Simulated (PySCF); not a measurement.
**Substituent effects on chemical shifts**

Parent skeleton `[N:1]#[C:2][CH:3]1[CH2:4][SiH2:5][CH2:6]1`; one hydrogen on atom 5 is replaced by X. Hydrogens on one atom are averaged.

Computed data (PySCF): GFN2-xTB geometry, σ from GIAO-PBE0/pcSseg-1. Rapidly exchanging positions averaged, no solvent, one conformer, relativity neglected.

References, each an isolated molecule treated in the same way: 15N against NH3; 13C and 29Si and 1H against TMS.

Parent (X = H): N1 299.1, C2 129.0, C3 20.2, C4/C6 17.2, Si5 -37.5, H(C3) 3.07, H(C4)/H(C6) 1.94, H(Si5) 4.80 ppm. Effects are Δδ = δ(X) − δ(H), positive for deshielding.

Known members:
| X | N1 | C2 | C3 | C4/C6 | Si5 | H(C3) | H(C4)/H(C6) | H(Si5) |
| --- | --- | --- | --- | --- | --- | --- | --- | --- |
| OiPr | -4.7 | +0.2 | -6.8 | +13.1 | +23.4 | -0.66 | +0.05 | +0.56 |
| CF3 | +3.7 | -0.3 | -0.1 | +3.8 | +28.9 | +0.07 | +0.21 | +0.47 |
| cPr | -1.3 | +0.6 | -1.5 | +1.6 | +33.4 | -0.22 | -0.19 | +0.56 |
| CONH2 | +1.4 | +0.6 | +0.3 | +2.4 | +14.4 | +0.10 | +0.06 | +0.48 |
| SSiH3 | +1.0 | +0.5 | -1.6 | +9.9 | +48.7 | +0.06 | +0.13 | +0.97 |

Four more derivatives gave (Δδ, ppm):
```
compound    N1    C2    C3  C4/C6    Si5  H(C3)  H(C4)/H(C6)  H(Si5)
       1  +3.0  +0.3  +0.4   +2.9  +18.1  +0.17        +0.12   +0.48
       2  -3.2  +0.3  -3.6  +10.1   +9.1  -0.33        +0.07   +0.66
       3  -1.0  +1.3  -0.7   +5.6  +18.1  +0.08        -0.03   +0.27
       4  -3.5  +0.1  -5.7  +10.9  +26.4  -0.42        +0.06   +0.56
```

Problem. Their substituents are COOH, N(SiH3)2, NHCHO, vinyl. Which is which?

Solution. 1: X = COOH (N#C[C@H]1C[Si@H](C(=O)O)C1); 2: X = NHCHO (N#C[C@H]1C[Si@@H](NC=O)C1); 3: X = vinyl (C=C[Si@H]1C[C@@H](C#N)C1); 4: X = N(SiH3)2 (N#C[C@H]1C[Si@@H](N([SiH3])[SiH3])C1).

Experimental scales use liquid or dissolved standards, which lie at an offset from isolated NH3 (liquid NH3: subtract about 20 ppm). Unscaled 15N shifts of sp2 nitrogen come out 20 to 40 ppm too high even then.

Time and hardware: 10 timed runs behind this (PBE0/pcSseg-1 NMR shielding; inputs of 13 to 23 atoms) needed 25 s to 2 min of wall time each (median 60 s), on one thread of various Arm Neoverse and Intel Xeon processors. The hosts were shared, so the times are rough.
